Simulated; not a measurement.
Reactions of F3H4NO2Si2, SMILES `O[SiH](O)N[Si](F)(F)F`.

Calculated with an electronic-structure code (gas phase, PBE0-D4/def2-TZVP geometries, no zero-point term in ΔE). CCSD(T)/CBS is the MP2 limit (def2-TZVPP, def2-QZVPP) plus CCSD(T) − MP2 in def2-TZVPP, frozen cores. This one scheme is used for every species. Functionals use def2-TZVPP. Open shells (•) are unrestricted, without spin–orbit coupling. One conformer a species, not always the lowest.

```
                                                                       reaction  r2SCAN-D4 (kcal/mol)  CCSD/CBS(def2) (kcal/mol)
               `O[SiH](O)N[Si](F)(F)F` + CH₃OH → `CO[SiH](O)O` + `N[Si](F)(F)F`                  -8.8                       -9.1
                     `O[SiH](O)N[Si](F)(F)F` + H₂ → `O[SiH](O)N[SiH](F)F` + H–F                  35.1                       32.5
`O[SiH](O)N[Si](F)(F)F` + `C[SiH](O)O` → `C[SiH](O)O[SiH](O)O` + `N[Si](F)(F)F`                 -14.2                      -14.7
                      `O[SiH](O)N[Si](F)(F)F` → `[NH][Si](F)(F)F`• + `O[SiH]O`•                 122.4                      129.1
              `O[SiH](O)N[Si](F)(F)F` + CH₃NH₂ → `CN[Si](F)(F)F` + `N[SiH](O)O`                   2.9                        2.4
```

(1) Give the CCSD(T)/CBS values in the same order. (Estimate.)

Largest T1 diagnostic: 0.015, for `O[SiH]O`•.

## Answers

(1) Computed: -8.8, 32.7, -14.4, 131.0, 2.5 kcal/mol.

Wall-clock times of runs on species here (2 to 15 atoms): PBE0-D4/def2-TZVPP single point (14 runs), 0.05 to 7.5 s each on 2 to 4 threads, plus one NVIDIA H100 GPU for 3 of the runs; PBE0-D4/def2-TZVP vibrational analysis (12 runs), 0.15 s to 4.2 min each on 2 to 4 threads, plus one NVIDIA H100 GPU for one of the runs. The processor was AMD EPYC 7R13 (where recorded). Some hosts and some GPUs were shared, so the times are rough. The program was a development build.
